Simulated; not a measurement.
Reactions of `C[SiH](Cl)I`.

Program: an electronic-structure code. Geometries: PBE0-D4/def2-TZVP. ΔE: electronic, gas phase. CCSD(T)/CBS adds triple-zeta CCSD(T) − MP2 to the extrapolated MP2 energy (def2 sets, frozen cores). This one scheme is used for every species. Functionals use def2-TZVPP. B3LYP here is the variant with VWN-RPA as its local correlation; programs differ in this. Elements past krypton have def2 core potentials. For Br, I, Mg, Nb, Sn outer-core shells are correlated without core-valence functions, which leaves a few kJ/mol of doubt a bond. Scalar relativity is left out up to krypton. Each species was taken in one conformer, which may not be the lowest. Close contacts that the SMILES don't draw, and that count in the energies: H···B 1.49 Å in `BrB1BC1`; H···B 1.43 Å in `IB1BC1`.

| reaction | B3LYP-D4 (kJ/mol) | PBE-D4 (kJ/mol) |
| --- | --- | --- |
| `C[SiH](Cl)I` + `[O]=[Nb]([OH])([Cl])[Cl]` → `C[SiH](O)I` + `[O]=[Nb]([Cl])([Cl])[Cl]` | -15 | -10 |
| `C[SiH](Cl)I` + `CO[SiH](O)Cl` → `CO[SiH](Cl)OC` + `Cl[SiH2]I` | 108 | 114 |
| `C[SiH](Cl)I` + `OC=S` → `C[SiH](Cl)OC=S` + HI | -12 | 4 |
| `C[SiH](Cl)I` + `C[O][Al]([F])[O]C` → `CO[SiH](Cl)I` + `C[O][Al]([CH3])[F]` | 20 | 17 |
| `C[SiH](Cl)I` + `[SiH3][Sn]([Cl])([Cl])[Cl]` → `C[SiH]([SiH3])I` + `[Cl][Sn]([Cl])([Cl])[Cl]` | 66 | 62 |
| `C[SiH](Cl)I` + HBr → `C[SiH](Cl)Br` + HI | -11 | -8 |
| `C[SiH](Cl)I` + `N=C=O` → `C[SiH](Cl)N=C=O` + HI | -15 | -1 |
| `C[SiH](Cl)I` + `BS` → `BS[SiH](C)Cl` + HI | 32 | 31 |
| `C[SiH](Cl)I` + `C[CH2][Mg][OH]` → `C[CH](C)[Mg][OH]` + `Cl[SiH2]I` | 68 | 67 |
| `C[SiH](Cl)I` + `BrB1BC1` → `C[SiH](Cl)Br` + `IB1BC1` | -5 | -2 |

(1) Give the CCSD(T)/CBS values in the same order. (Best estimate.)

Largest T1 diagnostic: 0.021, for `[O]=[Nb]([OH])([Cl])[Cl]`.

Answers

(1) The program gave: -16, 117, -6, 21, 64, -9, -9, 34, 68, -7 kJ/mol.

Wall times of runs on species here (2 to 13 atoms): PBE-D4/def2-TZVPP single point (26 runs), 0.4 to 23 s each on 2 to 4 threads, plus one NVIDIA H100 GPU for one of the runs; CCSD(T)/def2-TZVPP single point (26 runs), 0.8 s to 8 min each on 2 to 4 threads, plus one NVIDIA H100 GPU for 2 of the runs. They ran on various AMD EPYC, Arm Neoverse and Intel Xeon processors (where recorded). Some hosts and some GPUs were shared with other jobs. The program was a development build.
